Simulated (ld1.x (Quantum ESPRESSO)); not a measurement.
# Building the PAW potential for B (Z = 5) (LDA (PZ), scalar-relativistic).

ld1.x (Quantum ESPRESSO) 7.5 was run on this input:

```
&input
   title='B', zed=5., rel=1, dft='PZ', iswitch=3,
   config='[He] 2s2 2p0.5 3d-2',
   nld=3, rlderiv=3.00, eminld=-3.0, emaxld=5.0, deld=0.02
 /
 &inputp
   pseudotype=3, lpaw=.true., tm=.true., lloc=-1, rcloc=0.80,
   nlcc=.true., new_core_ps=.true., rcore=0.80,
   which_augfun='PSQ', rmatch_augfun_nc=.true.,
   file_pseudopw='B.UPF', file_wfcaegen='ae.wfc', file_wfcncgen='nc.wfc', file_beta='beta', file_chi='chi', file_wfcusgen='us.wfc'
 /
6
2S  1  0   2.00   0.00  0.70  1.00  0.0
2S  1  0   0.00  -0.55  0.70  1.00  0.0
2P  2  1   0.50   0.00  2.00  2.60  0.0
2P  2  1   0.00  -0.15  2.00  2.60  0.0
3D  3  2  -2.00   0.40  2.20  2.75  0.0
3D  3  2  -2.00   2.60  2.20  2.75  0.0
 &test
   configts(1)='2s2 2p0.5'
 /
```

Command:

```bash
ld1.x < B.in > B.out
```

The program printed (shortened: banner, matrices, multipoles, cross overlaps and the repeated all-electron block are left out):

```
[... start of the log left out ...]
     Expected ecutrho=     480.7849 due to l1=  0   l2=  2

     Estimated PAW energy =  -10.206386 Ryd

     ------------------- End of pseudopotential generation -------------------

     Computing logarithmic derivative in   2.99466

       Warning: n=1, l=0 expected 0 nodes, found 1
       Setting wfc to zero for this iteration
       (This warning will only be printed once per wavefunction)

       Zero norm: self consistency problem; state:  1 (l=  0, j=0.0)
       Zero norm: self consistency problem; state:  1 (l=  0, j=0.0)

       Warning: n=2, l=1 expected 0 nodes, found 1
       Setting wfc to zero for this iteration
       (This warning will only be printed once per wavefunction)

       Zero norm: self consistency problem; state:  1 (l=  0, j=0.0)
       Zero norm: self consistency problem; state:  2 (l=  1, j=0.0)
       Zero norm: self consistency problem; state:  1 (l=  0, j=0.0)
       Zero norm: self consistency problem; state:  2 (l=  1, j=0.0)
       Zero norm: self consistency problem; state:  1 (l=  0, j=0.0)
       Zero norm: self consistency problem; state:  2 (l=  1, j=0.0)
       Zero norm: self consistency problem; state:  1 (l=  0, j=0.0)
       Zero norm: self consistency problem; state:  2 (l=  1, j=0.0)

 %%%%%%%%%%%%%%%%%%%%%%%%%%%%%%%%%%%%%%%%%%%%%%%%%%%%%%%%%%%%%%%%%%%%%%%%%%%%%%
     Error in routine run_pseudo (1):
     Errors in PS-KS equation
 %%%%%%%%%%%%%%%%%%%%%%%%%%%%%%%%%%%%%%%%%%%%%%%%%%%%%%%%%%%%%%%%%%%%%%%%%%%%%%

     stopping ...
```

The run stopped because the pseudo-atom solver did not find the valence states with the expected number of nodes, which is the usual sign of a ghost state.

The run took about 1.2 s on one core of a shared server CPU.
